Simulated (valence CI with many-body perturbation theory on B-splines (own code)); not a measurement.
Og XLVI: calculated level list

Method: relativistic CI+MBPT: five valence electrons over a frozen Dirac-Fock core [Xe] 4f14, a basis of 7 s, 7 p, 8 d, 6 f, 4 g, 1 h functions for each j, with the one-electron correlation potential Σ1 (screened to all orders), the two-electron term Σ2, the three-electron term Σ3, Breit, model QED; selected single and double excitations, second order for the rest, scaled by the run's own slope (own B-spline code, finite nucleus).

The last digits are not significant, and no measured levels were compared; by estimate large intervals hold to a few tenths of a per cent, small ones and those within an open d or f shell to about a per cent. Among the levels kept, up to 250 cm⁻¹ of a level comes from second order outside the variational space, and about a tenth of that is noise between levels of different J, which matters for small intervals. The list stops below the first excitations out of the core. Only levels of the ground parity were solved; by the run's estimate the other parity begins above the list, which can be wrong where configurations are misplaced. The start configuration was taken from a lighter ion of the sequence.

Levels 1 to 27 of 27, with energies above the lowest level, (5d3/2^4 5d5/2) J=5/2. "Leading %" is the weight of the configuration and term that name the level; weights of strongly mixed levels are sums over their largest components and can fall short, so below about 35 % the name and the second component can differ from the true leading terms, or belong to a minority configuration. In the jj column 3d3/2^4 stands for four electrons in 3d with j = 3/2. Lifetimes count E1, E2, E3, M1 and M2 decay at the calculated energies, and are blank where another channel may lead or the interval is too uncertain; long ones can be off by a factor of two.

```
No.  Configuration  Term     J  E (cm⁻¹)  Leading %               Leading jj  Second component  Lifetime
  1            5d5    2D   5/2         0         28     5d3/2^4 5d5/2 (99 %)       22 % 5d5 4P          
  2            5d5    6S   5/2    400940         29   5d3/2^3 5d5/2^2 (99 %)       24 % 5d5 4P    538 ns
  3            5d5    4G   7/2    433160         28  5d3/2^3 5d5/2^2 (100 %)       25 % 5d5 2F   1.21 μs
  4            5d5    4D   3/2    438030         37   5d3/2^3 5d5/2^2 (99 %)       25 % 5d5 4P    606 ns
  5            5d5    2H  11/2    441560         47  5d3/2^3 5d5/2^2 (100 %)       27 % 5d5 4G          
  6            5d5    2G   9/2    454850         38   5d3/2^3 5d5/2^2 (99 %)       23 % 5d5 4F    269 μs
  7            5d5    2D   5/2    465210         41   5d3/2^3 5d5/2^2 (99 %)       22 % 5d5 2F   29.9 μs
  8            5d5    2F   7/2    476390         40   5d3/2^3 5d5/2^2 (99 %)       38 % 5d5 2G   36.9 μs
  9            5d5    2S   1/2    478210         37   5d3/2^3 5d5/2^2 (98 %)       31 % 5d5 4P   92.3 μs
 10            5d5    2D   3/2    529630         67   5d3/2^3 5d5/2^2 (98 %)       16 % 5d5 4F   9.30 μs
 11            5d5    6S   5/2    830080         40   5d3/2^2 5d5/2^3 (98 %)       25 % 5d5 4G    295 ns
 12            5d5    4D   7/2    856980         52  5d3/2^2 5d5/2^3 (100 %)       43 % 5d5 4G    497 ns
 13            5d5    4G  11/2    862330         51  5d3/2^2 5d5/2^3 (100 %)       48 % 5d5 2I    744 ns
 14            5d5    4G   9/2    865810         66   5d3/2^2 5d5/2^3 (99 %)       34 % 5d5 2G    741 ns
 15            5d5    4D   1/2    875850         79   5d3/2^2 5d5/2^3 (99 %)       19 % 5d5 2S    397 ns
 16            5d5    2I  13/2    880540        100  5d3/2^2 5d5/2^3 (100 %)                     3.75 μs
 17            5d5    4P   3/2    882770         54   5d3/2^2 5d5/2^3 (99 %)       36 % 5d5 4F    320 ns
 18            5d5    2F   5/2    884650         42   5d3/2^2 5d5/2^3 (99 %)       33 % 5d5 4D    547 ns
 19            5d5    2H   9/2    903270         52  5d3/2^2 5d5/2^3 (100 %)       48 % 5d5 4F    511 ns
 20            5d5    2G   7/2    908430         61  5d3/2^2 5d5/2^3 (100 %)       36 % 5d5 2F   1.55 μs
 21            5d5    4F   5/2    911550         66   5d3/2^2 5d5/2^3 (99 %)       26 % 5d5 2D    459 ns
 22            5d5    2D   3/2    911640         81   5d3/2^2 5d5/2^3 (98 %)       18 % 5d5 4D   1.18 μs
 23            5d5    4P   1/2    929450         51   5d3/2^2 5d5/2^3 (97 %)       45 % 5d5 2P    675 ns
 24            5d5    2G   7/2    933130         49   5d3/2^2 5d5/2^3 (99 %)       30 % 5d5 2F    973 ns
 25            5d5    2G   9/2    957010         81   5d3/2^2 5d5/2^3 (99 %)       10 % 5d5 2H   1.81 μs
 26            5d5    2P   3/2    993580         74   5d3/2^2 5d5/2^3 (99 %)       23 % 5d5 2D   1.69 μs
 27            5d5    2D   5/2   1008700         83   5d3/2^2 5d5/2^3 (99 %)        9 % 5d5 2F   1.14 μs
```

The ionisation energy to 5d4 3P_0 of the next ion comes out as 1778.9 eV. All 27 levels together are meant to be complete up to 1195000 cm⁻¹.

Run time: the run behind this needed 2.4 min (wall time) on one thread of Arm Neoverse V2. The host was shared with other jobs, which can slow a run.
